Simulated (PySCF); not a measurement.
Geometries of 3 isomers of C5H10Se, from PBE0-D3(BJ)/def2-SVP geometry optimisation, gas phase (PySCF). One conformer each, no zero-point energy, no frequencies.

Question: Which isomer lies lowest at this level?
A.
```xyz
16
angstrom
C     -2.416    0.704    0.093
C     -1.539   -0.545    0.076
C     -0.078   -0.233    0.189
C      0.690   -0.614    1.217
Se     2.522   -0.279    1.509
C      2.902    0.776   -0.067
H     -3.480    0.448   -0.027
H     -2.301    1.253    1.041
H     -2.145    1.393   -0.723
H     -1.719   -1.096   -0.865
H     -1.836   -1.225    0.892
H      0.350    0.364   -0.625
H      0.261   -1.208    2.033
H      2.283    1.683   -0.083
H      2.736    0.186   -0.979
H      3.961    1.061   -0.006
```
B.
```xyz
16
angstrom
C      2.173    0.020    2.067
C      1.471    0.101    0.936
C      1.160   -1.052    0.048
Se    -0.721   -1.626    0.084
C     -1.505   -0.131   -0.908
C     -2.038    0.994   -0.043
H      2.579   -0.936    2.416
H      2.363    0.899    2.688
H      1.082    1.077    0.620
H      1.725   -1.948    0.345
H      1.397   -0.835   -1.005
H     -0.734    0.220   -1.612
H     -2.307   -0.577   -1.516
H     -2.821    0.632    0.641
H     -1.247    1.442    0.575
H     -2.477    1.791   -0.668
```
C.
```xyz
16
angstrom
C      2.914    0.183    1.906
C      1.631   -0.134    1.717
Se     1.035   -1.672    0.791
C     -0.693   -0.962    0.225
C     -0.611    0.093   -0.864
C     -1.982    0.606   -1.280
H      3.189    1.043    2.522
H      3.729   -0.402    1.469
H      0.830    0.471    2.159
H     -1.260   -1.844   -0.113
H     -1.203   -0.579    1.124
H      0.013    0.930   -0.508
H     -0.080   -0.329   -1.733
H     -2.615   -0.208   -1.670
H     -2.516    1.063   -0.431
H     -1.899    1.369   -2.069
```

Answer: A. That is `CC/C=C/[Se]C`, 2.7 kcal/mol below the next.

| SMILES | atoms numbered as above | E (Eh) | relative (kcal/mol) | relative (kJ/mol) | dipole (D) |
| --- | --- | --- | --- | --- | --- |
| CC/C=C/[Se]C | [CH3:1][CH2:2]/[CH:3]=[CH:4]/[Se:5][CH3:6] | -2597.13158 | 0.0 | 0.0 | 1.28 |
| C=C[Se]CCC | [CH2:1]=[CH:2][Se:3][CH2:4][CH2:5][CH3:6] | -2597.12721 | 2.7 | 11.5 | 1.51 |
| C=CC[Se]CC | [CH2:1]=[CH:2][CH2:3][Se:4][CH2:5][CH3:6] | -2597.12549 | 3.8 | 16.0 | 1.41 |

Cost: 3 timed runs behind this (PBE0-D3(BJ)/def2-SVP geometry optimisation; inputs of 16 atoms) took 50 to 91 s of wall time each, on one thread (processor not recorded).
